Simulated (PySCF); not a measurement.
ZnBr, SMILES [Zn+][Br], charge +1. Heavy atoms are numbered as in [Zn+:1][Br:2].

Geometry: PBE0-D3(BJ)/def2-TZVP. The multiplicity is an assumed one; other spin states were not compared.

Method: B3LYP/def2-TZVPD (PySCF).

Mulliken values depend strongly on the basis, most of all with diffuse functions as here. Atomic charges (e), one atom of each kind:

```json
[
 {"atom": "Zn1", "IAO": "1.34", "Mulliken": "0.72", "meta-Löwdin": "1.26"},
 {"atom": "Br2", "IAO": "-0.34", "Mulliken": "0.28", "meta-Löwdin": "-0.26"}
]
```
